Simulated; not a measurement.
Q: Coulomb parameter of the 5d shell of the tungsten ion W3+ in the model configuration [Xe] 4f14 5d2 6p1, as a second difference U = [E(n + 1) + E(n - 1) - 2 E(n)] / (1)^2 with all orbitals relaxed. "Bare": the charge of the atom changes with n. "Screened": the 6p shell takes up the change at fixed total charge, which measures U(5d,5d) + U(6p,6p) - 2 U(5d,6p). Method: Dirac Kohn-Sham, BLYP, spin-unpolarised, spherical densities, finite nucleus; open shells are shared between the two j in proportion to 2j + 1; Fermi nuclear charge, rms radius 5.3658 fm; computed with a radial shooting solver on a logarithmic mesh with Libxc functionals. Estimate both.

A: U(bare) = 12.070 eV, U(screened by 6p) = 1.904 eV.

Cost: 5 timed runs behind this took 0.23 to 0.25 s of wall time each (median 0.25 s), on one thread (processor not recorded).
